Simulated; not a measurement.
All-electron atom: Rn3+ in [Hg] 6p3 (the NIST ground configuration). Method: scalar-relativistic Kohn-Sham, PBE, spin-polarised, spherical densities, finite nucleus; open shells are filled with parallel spins first (spin-orbit coupling, left out, can overturn this in heavy ions); Fermi nuclear charge, rms radius 5.6915 fm; computed with a radial shooting solver on a logarithmic mesh with Libxc functionals.

Local quantities along the radius. ELF = 1/(1 + alpha^2) is the electron localisation function; alpha = (tau - tau_W)/tau_unif compares the Pauli kinetic energy density with that of the uniform gas (summed over spins); s = |grad rho|/(2 (3 pi^2)^(1/3) rho^(4/3)) is the reduced gradient. tau is taken from the large components.

r (bohr),ELF,alpha,s
0.001282,0.999,0.02412,0.8194
0.001505,0.999,0.02600,0.7678
0.001752,0.999,0.02824,0.7271
0.002056,0.999,0.03125,0.6922
0.002412,0.999,0.03515,0.6650
0.002808,0.998,0.03997,0.6458
0.003295,0.998,0.04672,0.6324
0.003867,0.997,0.05593,0.6257
0.004502,0.995,0.06803,0.6256
0.005283,0.993,0.08613,0.6319
0.0062,0.987,0.1128,0.6449
0.007218,0.978,0.1508,0.6631
0.00847,0.957,0.2124,0.6871
0.009861,0.915,0.3042,0.7117
0.01157,0.828,0.4559,0.7329
0.01358,0.680,0.6867,0.7359
0.01581,0.511,0.9785,0.7036
0.01855,0.378,1.283,0.6159
0.02177,0.334,1.411,0.4835
0.02534,0.380,1.278,0.3624
0.02974,0.503,0.9942,0.2902
0.0349,0.642,0.7460,0.2856
0.04063,0.726,0.6149,0.3258
0.04768,0.738,0.5960,0.3913
0.05551,0.667,0.7064,0.4523
0.06514,0.508,0.9835,0.4750
0.07644,0.369,1.308,0.4043
0.08899,0.367,1.313,0.2769
0.1044,0.506,0.9871,0.2060
0.1226,0.663,0.7131,0.2453
0.1427,0.710,0.6398,0.3421
0.1674,0.609,0.8021,0.4508
0.1949,0.390,1.250,0.4652
0.2287,0.296,1.541,0.2917
0.2684,0.457,1.090,0.1543
0.3125,0.656,0.7235,0.1985
0.3667,0.718,0.6270,0.3270
0.4303,0.634,0.7597,0.4740
0.501,0.442,1.125,0.5651
0.5879,0.314,1.479,0.4916
0.6899,0.422,1.170,0.3533
0.8032,0.612,0.7966,0.3635
0.9425,0.664,0.7117,0.4777
1.097,0.579,0.8524,0.6079
1.288,0.441,1.126,0.7072
1.511,0.394,1.241,0.7326
1.759,0.493,1.015,0.7532
2.064,0.658,0.7212,0.8900
2.422,0.734,0.6024,1.217
2.82,0.688,0.6738,1.781
3.309,0.496,1.009,2.832
3.884,0.210,1.937,4.884
4.521,0.047,4.516,9.082
5.306,0.005,14.38,19.76
6.177,0.000,57.52,47.26

On this mesh the ELF has minima near r = 0.022, 0.089, 0.23, 0.59, 1.5 bohr, which separate the shells, and maxima near 0.048 (0.74), 0.14 (0.71), 0.37 (0.72), 0.94 (0.66), 2.4 (0.73).

Time and hardware: the calculation behind this took 0.31 s (wall time) on one thread of Intel Xeon Platinum 8488C. The host was shared with other jobs, which can slow a run.
